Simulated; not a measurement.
System: BAsH$_{5}$F, charge 0, singlet. BAsH5F (SMILES FB.[AsH3]).
B3LYP-D3(BJ)/def2-TZVP minimum from the program:
```
As
H 1 1.5191
H 1 1.5193 2 94.30
H 1 1.5193 2 94.30 3 -94.69
B 1 2.8055 2 117.26 3 132.59
F 5 1.3360 1 101.24 2 -179.20
H 5 1.1943 6 117.92 1 96.23
H 5 1.1943 7 122.91 6 -166.94
```

Total energies in hartree. UHF or UKS for unpaired electrons; spin-orbit terms are left out. Cores are frozen in correlated methods (noble-gas shells, and filled d and f shells in the p block). No relativity. For partners of very few electrons the exact lower level stands in for a higher one.

```csv
species,HF/cc-pVTZ,CCSD(T)/cc-pVTZ,HF/cc-pVQZ,CCSD(T)/cc-pVQZ,CCSD(T)/cc-pVDZ,CCSDT(Q)/cc-pVDZ
1: BAsH5F (SMILES BF.[AsH3]),-2361.34405,-2361.92165,-2361.35777,-2361.97450,-2361.67951,-2361.68117
2: B (doublet),-24.53207,-24.59810,-24.53297,-24.60084,-24.58941,-24.58977
3: H (doublet),-0.49981,-0.49981,-0.49995,-0.49995,-0.49928,-0.49928
4: F (doublet),-99.40552,-99.62036,-99.41377,-99.65026,-99.52757,-99.52776
5: As (quartet),-2234.23714,-2234.32576,-2234.23956,-2234.33229,-2234.23709,-2234.23734
```

Work out the atomisation energy (electronic, to ground-state atoms) in kcal/mol: take Hartree-Fock from cc-pVQZ, extrapolate the CCSD(T) correlation energy as X^-3 (X = 3, 4), and add CCSDT(Q) - CCSD(T) in cc-pVDZ. 1 hartree = 627.51 kcal/mol.


Species 1: correlation (64·(-0.61673) - 27·(-0.57760))/37 = -0.64528; step -0.00166; E1 = -2361.35777 + (-0.64528) + (-0.00166) = -2362.00471
Species 2: correlation (64·(-0.06787) - 27·(-0.06603))/37 = -0.06921; step -0.00036; E2 = -24.53297 + (-0.06921) + (-0.00036) = -24.60254
Species 3: correlation (64·(0.00000) - 27·(0.00000))/37 = 0.00000; step +0.00000; E3 = -0.49995 + (0.00000) + (+0.00000) = -0.49995
Species 4: correlation (64·(-0.23649) - 27·(-0.21484))/37 = -0.25229; step -0.00019; E4 = -99.41377 + (-0.25229) + (-0.00019) = -99.66625
Species 5: correlation (64·(-0.09273) - 27·(-0.08862))/37 = -0.09573; step -0.00025; E5 = -2234.23956 + (-0.09573) + (-0.00025) = -2234.33554
-1·E1 +1·E2 +5·E3 +1·E4 +1·E5 = 0.90063 hartree = 565.2 kcal/mol.
